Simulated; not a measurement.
The bromine ion Br4+, 31 electrons, occupied as [Ar] 3d10 4s2 4p1 (the NIST ground configuration). Method: non-relativistic Kohn-Sham, Tao-Mo meta-GGA, spin-polarised, spherical densities, point nucleus; open shells are filled with parallel spins first; meta-GGA in the generalised Kohn-Sham scheme; computed with a radial shooting solver on a logarithmic mesh with Libxc functionals.

Local quantities along the radius. ELF = 1/(1 + alpha^2) is the electron localisation function; alpha = (tau - tau_W)/tau_unif compares the Pauli kinetic energy density with that of the uniform gas (summed over spins); s = |grad rho|/(2 (3 pi^2)^(1/3) rho^(4/3)) is the reduced gradient.

r (bohr)    ELF    alpha       s
0.00144   1.000  0.01645  0.3781
0.00165   1.000  0.01678  0.3800
0.00189   1.000  0.01716  0.3821
0.002165  1.000  0.01761  0.3845
0.002481  1.000  0.01814  0.3873
0.00282   1.000  0.01873  0.3903
0.00323   1.000  0.01946  0.3941
0.003701  1.000  0.02035  0.3983
0.00424   1.000  0.02141  0.4033
0.004858  0.999  0.02270  0.4090
0.005566  0.999  0.02427  0.4156
0.006377  0.999  0.02621  0.4233
0.007306  0.999  0.02863  0.4323
0.00837   0.999  0.03168  0.4427
0.009513  0.999  0.03532  0.4541
0.0109    0.998  0.04031  0.4682
0.01249   0.998  0.04691  0.4847
0.01431   0.997  0.05580  0.5040
0.01639   0.995  0.06805  0.5266
0.01878   0.993  0.08536  0.5528
0.02151   0.988   0.1105  0.5832
0.02465   0.979   0.1479  0.6178
0.02824   0.960   0.2050  0.6559
0.03209   0.924   0.2876  0.6932
0.03677   0.848   0.4235  0.7294
0.04212   0.715   0.6314  0.7523
0.04826   0.539   0.9246  0.7454
0.05529   0.385    1.265  0.6899
0.06335   0.302    1.519  0.5805
0.07258   0.300    1.526  0.4455
0.08315   0.376    1.288  0.3368
0.09526   0.512   0.9760  0.2880
0.1083    0.646   0.7398  0.2954
0.124     0.745   0.5855  0.3427
0.1421    0.786   0.5223  0.4147
0.1628    0.769   0.5483  0.4999
0.1865    0.675   0.6935  0.5830
0.2137    0.491    1.019  0.6292
0.2448    0.310    1.492  0.5785
0.2805    0.251    1.729  0.4156
0.3214    0.329    1.429  0.2575
0.3653    0.499    1.002  0.2102
0.4185    0.669   0.7039  0.2508
0.4794    0.757   0.5663  0.3374
0.5493    0.779   0.5324  0.4476
0.6293    0.748   0.5800  0.5775
0.721     0.654   0.7276  0.7275
0.826     0.482    1.037  0.8833
0.9464    0.291    1.562  0.9886
1.084     0.193    2.046  0.9623
1.232     0.215    1.913  0.8516
1.412     0.378    1.284  0.8166
1.617     0.617   0.7885  0.9546
1.853     0.747   0.5820   1.255
2.123     0.751   0.5755   1.756
2.432     0.635   0.7575   2.570
2.787     0.388    1.257   3.954
3.193     0.136    2.524   6.463
3.658     0.027    6.035   11.35
4.157     0.004    16.10   20.81
4.763     0.000    54.85   43.52

On this mesh the ELF has minima near r = 0.073, 0.28, 1.1 bohr, which separate the shells, and maxima near 0.14 (0.79), 0.55 (0.78), 2.1 (0.75).

Self-consistent cycle (total energy in hartree, residual of the potential): 1: -2558.509087, 1e+01; 2: -2566.089325, 6e+00; 3: -2569.191400, 7e-01; 4: -2569.205038, 7e-01; 5: -2569.261392, 1e-01; 6: -2569.263308, 9e-03; 7: -2569.263316, 5e-03; 8: -2569.263320, 4e-04; 9: -2569.263320, 9e-06; 10: -2569.263320, 9e-06; 11: -2569.263320, 2e-06.

Run time: the calculation behind this took 0.15 s of wall time on one thread (processor not recorded).
